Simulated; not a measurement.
```yaml
crystal:
  periodic: [false, false, false]
  atoms:
    - {symbol: C, position_ang: [-2.765128, 1.894826, -0.615261]}
    - {symbol: C, position_ang: [-2.396870, 0.502210, -0.177023]}
    - {symbol: C, position_ang: [-3.377422, -0.435945, 0.107430]}
    - {symbol: C, position_ang: [-3.056195, -1.762656, 0.523208]}
    - {symbol: C, position_ang: [-1.740123, -2.152358, 0.657041]}
    - {symbol: C, position_ang: [-0.679329, -1.231146, 0.377976]}
    - {symbol: C, position_ang: [0.671896, -1.605479, 0.507284]}
    - {symbol: C, position_ang: [1.723984, -0.710283, 0.236693]}
    - {symbol: C, position_ang: [3.101976, -1.081485, 0.365262]}
    - {symbol: C, position_ang: [4.108463, -0.176202, 0.090288]}
    - {symbol: C, position_ang: [3.790774, 1.153132, -0.327124]}
    - {symbol: C, position_ang: [2.473714, 1.547918, -0.462267]}
    - {symbol: C, position_ang: [1.400653, 0.639211, -0.187962]}
    - {symbol: C, position_ang: [0.048003, 1.014158, -0.316355]}
    - {symbol: C, position_ang: [-1.007295, 0.120906, -0.046577]}
    - {symbol: H, position_ang: [-2.364817, 2.662910, 0.080084]}
    - {symbol: H, position_ang: [-3.863591, 2.020591, -0.661926]}
    - {symbol: H, position_ang: [-2.353539, 2.131189, -1.619514]}
    - {symbol: H, position_ang: [-4.436619, -0.149588, 0.008773]}
    - {symbol: H, position_ang: [-3.870404, -2.471727, 0.737322]}
    - {symbol: H, position_ang: [-1.481696, -3.173208, 0.978763]}
    - {symbol: H, position_ang: [0.911835, -2.631679, 0.829470]}
    - {symbol: H, position_ang: [3.341926, -2.107155, 0.686937]}
    - {symbol: H, position_ang: [5.163209, -0.473712, 0.193097]}
    - {symbol: H, position_ang: [4.604962, 1.861929, -0.542277]}
    - {symbol: H, position_ang: [2.225992, 2.571813, -0.784034]}
    - {symbol: H, position_ang: [-0.174341, 2.041811, -0.639326]}
basis:
  gaussian: {orbitals: def2-TZVP}
magnetization: {spin_polarized: true, initial_magnetization: 2}
hamiltonian: {xc: pbe0, dispersion: d4}
scf: {omitted_lower_state_checks: [starts]}
output: {orbitals: {seedname: orbitals}}
```

```sh
$ dft run in.yaml --threads 4 --pin off --events-out ev --progress --plain --max-ram 6963MiB
```

Question: Does this run fit into the memory that it is given?

Answer: No. It has 537 basis functions, and the program plans for 9 GiB where 7 GiB are given.

The PBE0-D4/def2-TZVP single point behind this (27 atoms in its input) lasted 30 s of wall time on 4 threads of Intel Xeon at 2.5 GHz. The host was shared, so the time is rough. The program was a development build.
